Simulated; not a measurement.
Reactions of CH6O2Si, SMILES `OC[SiH2]O`.

Program: an electronic-structure code. Geometries: PBE0-D4/def2-TZVP. ΔE: electronic, gas phase. CBS: MP2 limit from def2 TZ/QZ plus the TZ coupled-cluster correction, frozen cores. This one scheme is used for every species. Elements past krypton have def2 core potentials. For Br, Ga, I outer-core shells are correlated without core-valence functions, which leaves a few kJ/mol of doubt a bond. Scalar relativity is left out up to krypton. One conformer a species, not always the lowest. Close contacts that the SMILES don't draw, and that count in the energies: Ga···O 2.20 Å in `O[Si](O)(O)[O][GaH2]`.

(1) Order these by ΔE at CCSD(T)/CBS, lowest first. (Estimate.)
A. `OC[SiH2]O` + `N[SiH](O)F` → `O[SiH2]N[SiH](O)F` + CH₃OH
B. `OC[SiH2]O` + `BN` → `BN[SiH2]CO` + H₂O
C. `OC[SiH2]O` + `O[Si](O)(O)[O][GaH2]` → `O[SiH2]O[Si](O)(O)O` + `O[CH2][GaH2]`
D. `OC[SiH2]O` + HI → `O[SiH2]I` + CH₃OH
E. `OC[SiH2]O` + `[CH3][Al]([F])[SH]` → `O[SiH2]S` + `[CH3][Al]([F])[CH2]O`
F. `OC[SiH2]O` + HBr → `O[SiH2]CBr` + H₂O
G. `OC[SiH2]O` + `CCl` → `OC[SiH2]CCl` + H₂O
H. `OC[SiH2]O` + HCl → `O[SiH2]CCl` + H₂O

Largest T1 diagnostic: 0.013, for `O[Si](O)(O)[O][GaH2]`.

## Answers

(1) D (-109.8 kJ/mol), A (-89.9 kJ/mol), F (-62.0 kJ/mol), H (-49.6 kJ/mol), C (-20.7 kJ/mol), B (+45.7 kJ/mol), E (+59.4 kJ/mol), G (+92.3 kJ/mol).

Wall times of runs on species here: PBE0-D4/def2-TZVP vibrational analysis (17 runs), 0.8 s to 2.8 min each. They ran on 2 to 4 threads of various AMD EPYC, Arm Neoverse and Intel Xeon processors (where recorded), plus one NVIDIA H100 GPU for one of the runs. Some shared hosts and GPUs; development build.
